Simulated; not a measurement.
Harmonic frequencies (cm⁻¹) at PBE0-D4/def2-TZVP from the program: 44, 76, 105, 329, 339, 360, 451, 559, 598, 1547, 3532, 3619.

Each molecule was computed in one conformer, which needn't be the lowest.

Q: Which molecule is it?
A. `[NH2][Y]([F])[Cl]`
B. `[OH][Y]([F])[F]`
C. `[NH2][Y]([Cl])[Cl]`
D. `[CH3][Y]([F])[F]`

A: C.

Wall times of runs on species here: PBE0-D4/def2-TZVP vibrational analysis (4 runs), 35 s to 2.2 min each. They ran on 2 to 4 threads (processor not recorded). Development build of the program.
